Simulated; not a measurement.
A made-up structure of CBClF, doublet:

F1  (0.061, -0.166, 2.282)
B2  (0.022, -0.061, 0.839)
C3  (-0.018, 0.048, -0.657)
Cl4  (-0.066, 0.179, -2.464)
(Å)

It is relaxed with PBE-D4/def2-SVP and then PBE0-D4/def2-TZVP. Atoms count as bonded within 1.22 times the sum of their covalent radii (H–H: 0.88 Å). The end point is not checked to be a true minimum.

Q: Does its bonding change? (Judge from chemistry; the calculation decides.)

A: Computed: No: no bond forms or breaks.

Where it ends: The first stage lowers the energy by 1.23 eV in 7 steps. It ends as CBClF ([F][B][C][Cl]):
```
4
angstrom
F 0.0547 -0.1478 2.0374
B 0.0201 -0.0543 0.7493
C -0.0156 0.0424 -0.5869
Cl -0.0592 0.1597 -2.1998
```

Labels in which every atom is bracketed show which atoms are joined, not bond orders.

For scale, one of the runs: PBE0-D4/def2-TZVP relaxation, 130 basis functions, launched by `dft run in.yaml --threads 2 --pin off --events-out ev --progress --plain --max-ram 4352MiB`. The run took about 4 min on 2 CPU threads of an Arm Neoverse N1 (shared host).
